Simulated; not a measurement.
Abstraction of Cl: GeH(CH3)2Cl + SiH(CH3)Cl → GeH(CH3)2 + SiH(CH3)Cl2

Species: GeH(CH3)2Cl, singlet; SiH(CH3)Cl, doublet; GeH(CH3)2, doublet; SiH(CH3)Cl2 (methyldichlorosilane), singlet. A radical takes Cl: the energy is the difference in strength between the Ge–Cl bond broken and the Si–Cl bond made.

Shapes, held fixed at every level: PBE0-D4/def2-TZVP. Programs: an electronic-structure code. The zero-point and thermal change to 298 K, harmonic and unscaled (PBE0-D4/def2-TZVP), is +0.1 kJ/mol.

```
              level                    kind  ΔH(298 K) (kJ/mol)  less CCSD(T)/def2-TZVPP core time (sum over the molecules)
  PBE-D4/def2-TZVPP                     GGA               -34.3                     +2.1                               28 s
B3LYP-D4/def2-TZVPP           global hybrid               -37.2                     -0.8                               48 s
BHLYP-D4/def2-TZVPP           global hybrid               -37.8                     -1.4                               39 s
 wB97M-V/def2-TZVPP  range-separated hybrid               -48.1                    -11.7                              2 min
   CCSD(T)/def2-SVP   coupled cluster or CI               -36.8                     -0.4                               69 s
      CCSD/def2-SVP   coupled cluster or CI               -36.8                     -0.4                                  –
 CCSD(T)/def2-TZVPP   coupled cluster or CI               -36.4                      0.0                             27 min
```

The highest level, CCSD(T)/def2-TZVPP, gives ΔH(298 K) = -36.4 kJ/mol; the levels span -48.1 to -34.3. The column of differences is taken from that level and isn't an error. No measured value is set beside it here. Open shells run unrestricted unless RO is named. Relativity is left out for Ge unless named. Correlated rows may include outer-core shells of Ge, which these sets cover unevenly. Core time is wall time times threads, on shared x86 and Arm servers, and rough.

Run times: 28 timed runs behind this (inputs of 7 to 11 atoms) took 2.4 s to 4.5 min of wall time each (median 5.1 s), on 2 to 4 threads of various AMD EPYC and Arm Neoverse processors (where recorded), plus one NVIDIA H100 GPU for one of the runs. For example: PBE-D4/def2-TZVPP single point (4 runs), 2.4 to 3.2 s each on 2 to 4 threads; CCSD(T)/def2-TZVPP single point (4 runs), 4.3 s to 4.5 min each on 2 to 4 threads, plus one NVIDIA H100 GPU for one of the runs. Each time covers all that its run computed. Some hosts and some GPUs were shared, so the times are rough. The program was a development build.
